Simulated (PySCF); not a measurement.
Someone meant to run B3LYP/3-21G (PySCF) on HS, charge -1, singlet, at a GFN2-xTB geometry (in this run its highest filled SCF level lies above zero, so its values depend strongly on the basis, on diffuse functions most of all).

PySCF was given this input:
```python
from pyscf import gto, scf, dft

mol = gto.M(
    atom='''
S    -0.000000   -0.000000   -0.078636
H     0.000000    0.000000    1.258176
''',
    basis='3-21g',
    charge=-1,
    spin=0,
    verbose=4,
)

mf = dft.RKS(mol)
mf.xc = 'b3lyp'
mf.disp = 'd3-bj'
mf.kernel()
mf.analyze()
```

It wrote (shortened):

```
number of shells = 9
number of NR pGTOs = 30
number of NR cGTOs = 15
basis = 3-21g
ecp = {}

******** <class 'pyscf.dft.rks.RKS'> ********
method = RKS
initial guess = minao
damping factor = 0
level_shift factor = 0
DIIS = <class 'pyscf.scf.diis.CDIIS'>
diis_start_cycle = 1
diis_space = 8
diis_damp = 0
SCF conv_tol = 1e-09
SCF conv_tol_grad = None
SCF max_cycles = 50
direct_scf = True
direct_scf_tol = 1e-13
XC library pyscf.dft.libxc version 7.1.2
    S. Lehtola, C. Steigemann, M. J. T. Oliveira, and M. A. L. Marques,  SoftwareX 7, 1–5 (2018)
XC functionals = b3lyp
    P. J. Stephens, F. J. Devlin, C. F. Chabalowski, and M. J. Frisch,  J. Phys. Chem. 98, 11623 (1994)
radial grids:
    Treutler-Ahlrichs [JCP 102, 346 (1995); DOI:10.1063/1.469408] (M4) radial grids

becke partition: Becke, JCP 88, 2547 (1988); DOI:10.1063/1.454033
pruning grids: <function nwchem_prune>
grids dens level: 3
symmetrized grids: False
atomic radii adjust function: <function treutler_atomic_radii_adjust>
small_rho_cutoff = 0
Set gradient conv threshold to 3.16228e-05
Initial guess from minao.
tot grids = 28688
Traceback (most recent call last):
  File "input.py", line 17, in <module>
  File "<string>", line 2, in kernel
  File "site-packages/pyscf/scf/hf.py", line 2099, in scf
  File "site-packages/pyscf/scf/hf.py", line 133, in kernel
  File "site-packages/pyscf/scf/hf.py", line 311, in energy_tot
  File "site-packages/pyscf/scf/dispersion.py", line 256, in check_disp
ValueError: Unknown dispersion version d3-bj.
```

Problem. Diagnose this run.

Solution. The dispersion key is misspelt. The program stops before any SCF cycle: `ValueError: Unknown dispersion version d3-bj.`. Mend: drop it, as the mended run does, or spell it d3bj.
```diff
 mf.xc = 'b3lyp'
-mf.disp = 'd3-bj'
 mf.kernel()
```
The mended run converges to -396.84349 Eh.
